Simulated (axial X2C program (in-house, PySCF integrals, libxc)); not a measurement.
**Density and ELF of NaAt⁻**

Computed with an in-house all-electron X2C program for linear molecules (integrals from PySCF). Two-component (2c) means X2C with spin–orbit coupling and atomic mean-field two-electron Coulomb and Gaunt terms. Basis: At dyall-acv3z [13s15p11d6f1g], Na dyall-av3z [10s9p5d2f] (cores contracted in-house); Gaussian nuclei, density fitting, unrestricted open shells. Masses: At 209.987 u, Na 22.990 u.

PBE0, two-component, state Ω = 1/2 (⟨Sz⟩ = 0.50, ⟨Lz⟩ = 0.00 at PBE0); At at z = 0, Na at z = 3.043 Å.

The maps cover the half plane through the axis: z from -2.4 to 5.4 Å along the bond, ρ from 0.15 to 2.25 Å away from it (steps of 0.3 Å, the bottom row nearest the axis).

log10 of the density in e/bohr³:

digits 0 to 9 span -3.79 to 1.99 evenly
```
000111122221111111111111110
001122222222211111111111111
011222333333222111111111111
112233344433322222222211111
112334444444332222322222111
122334555554433234443222211
122344567654433345654322221
123345689865433356775322221
```

Electron localisation function (collinear form, no current term, damped to 0 at low density):

digits 0 to 9 span 0.00 to 1.00 evenly
```
000123344433210002468899887
001244555554321011368999998
012456666666532100125899999
123567777776653100001489999
134667655566663000000159999
235676433346763003541018999
245664366634662037885106999
245663535353661068187204999
```

Axial spin density in 10⁻³ e/bohr³:

digits 0 to 9 span -1.71 to 1.71 evenly, values beyond are clipped
```
555555555445555556677777776
555555554444455566778888877
555555544444455567889999987
555555544444445567899999998
555555544555445567899999999
555666545676544566679999999
555666444478544554457999999
556676474969644553195999999
```

The state is one determinant whose occupation by symmetry is held fixed; it was picked as the lowest of a PBE0 search that is not exhaustive. Density functionals use the spin component along the axis (collinear). The highest occupied level of some functionals is positive through self-interaction error; at Hartree–Fock it is bound.

Time and hardware: the run behind this (2 atoms in its input) took 22 s of wall time on one thread of Arm Neoverse V1. The host was shared, so the time is rough.
